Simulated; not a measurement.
# Ligand exchange: MgCl2 + C3H5ClSi → MgHCl + C3H4Cl2Si

Species: MgCl2 `[Cl][Mg][Cl]`, singlet; C3H5ClSi `C#C[SiH](C)Cl`, singlet; MgHCl `[MgH][Cl]`, singlet; C3H4Cl2Si `C#C[Si](C)(Cl)Cl`, singlet. The partners trade Cl for H: Mg–Cl and Si–H bonds give way to Mg–H and Si–Cl.

Shapes, held fixed at every level: PBE0-D4/def2-TZVP. Programs: an electronic-structure code. The zero-point and thermal change to 298 K, harmonic and unscaled (PBE0-D4/def2-TZVP), is -6.8 kJ/mol.

Question: Estimate ΔH(298 K) of this reaction.

Answer: The highest level, CCSD(T)/def2-TZVPP, gives ΔH(298 K) = +83.7 kJ/mol; the levels span +79.2 to +113.2. The column of differences is taken from that level and isn't an error. No measured value is set beside it here. Outer-core shells of Mg are correlated, in sets that cover them unevenly.

```
                level                    kind  ΔH(298 K) (kJ/mol)  less CCSD(T)/def2-TZVPP
          HF/def2-SVP            Hartree–Fock              +113.2                    +29.5
        HF/def2-TZVPP            Hartree–Fock              +102.8                    +19.1
  BHLYP-D4/def2-TZVPP           global hybrid               +86.6                     +2.9
r2SCAN0-D4/def2-TZVPP           global hybrid               +86.8                     +3.1
   wB97M-V/def2-TZVPP  range-separated hybrid               +79.2                     -4.5
   wB97X-V/def2-TZVPP  range-separated hybrid               +82.9                     -0.8
    B2PLYP/def2-TZVPP           double hybrid               +88.4                     +4.7
   CCSD(T)/def2-TZVPP   coupled cluster or CI               +83.7                      0.0
```

Cost: 32 timed runs behind this (inputs of 3 to 10 atoms) took 0.25 s to 3.5 min of wall time each (median 3.3 s), on 2 to 4 threads of Arm Neoverse V2 (where recorded). Among them: CCSD(T)/def2-SVP single point (4 runs), 0.25 to 6 s each; PBE0-D4/def2-TZVP vibrational analysis (4 runs), 3.8 s to 3.4 min each. Each time covers all that its run computed. Some hosts were shared, so the times are rough. The program was a development build.
